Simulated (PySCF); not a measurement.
Someone meant to run MP2/3-21G run with PySCF on C2H4O, charge +1, doublet, at a GFN2-xTB geometry (a state made from the parent by changing its charge; the spin is typed, not shown lowest).

PySCF was given this input:
```python
from pyscf import gto, scf, mp

mol = gto.M(
    atom='''
C    -1.15332845    0.22873427   -0.18527312
C     0.27729634    0.19081530    0.15774678
O     1.16644125   -0.55433048    0.03938238
Hh    -1.37120334    1.06562582   -0.85770610
H    -1.76983092    0.37599697    0.70787272
H    -1.41263762   -0.72324370   -0.67049510
H     0.47833444    1.19896736    0.67042739
''',
    basis='3-21g',
    charge=1,
    spin=1,
    verbose=4,
)

mf = scf.UHF(mol)
mf.kernel()

pt = mp.MP2(mf)
pt.kernel()
print('E(MP2) = %.10f' % pt.e_tot)
mf.analyze()
```

It wrote (shortened):

```
Traceback (most recent call last):
  File "input.py", line 3, in <module>
  File "site-packages/pyscf/gto/mole.py", line 119, in M
  File "site-packages/pyscf/gto/mole.py", line 2558, in build
  File "site-packages/pyscf/gto/mole.py", line 394, in format_atom
  File "site-packages/pyscf/gto/mole.py", line 394, in <listcomp>
  File "site-packages/pyscf/gto/mole.py", line 373, in str2atm
  File "site-packages/pyscf/data/elements.py", line 1218, in _atom_symbol
RuntimeError: Unsupported atom symbol HH
```

### Question
Find the mistake and give the fix.

### Answer
The element symbol of atom 4 was typed as Hh. The program stops before any SCF cycle: `RuntimeError: Unsupported atom symbol HH`. Mend: type H.
```diff
-Hh    -1.37120334    1.06562582   -0.85770610
+H    -1.37120334    1.06562582   -0.85770610
```
The mended run converges to -151.99176 Eh.
